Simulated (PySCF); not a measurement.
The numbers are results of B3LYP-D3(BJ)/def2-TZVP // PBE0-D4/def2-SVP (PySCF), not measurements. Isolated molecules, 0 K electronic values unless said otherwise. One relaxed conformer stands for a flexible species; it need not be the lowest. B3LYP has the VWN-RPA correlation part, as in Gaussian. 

Reference species: [In(H)3(NCH)] (neutral, multiplicity 1).

The HOMO is -7.19 eV. The HOMO–LUMO gap is 5.93 eV.

Changed species: [In(H)3(pyridine)] (adduct with pyridine; the reference has adduct with NCH).

Q: Give the shifts of the HOMO and HOMO–LUMO gap.

A: the HOMO rises by 0.29 eV, to -6.90 eV; the HOMO–LUMO gap falls by 1.07 eV, to 4.86 eV.
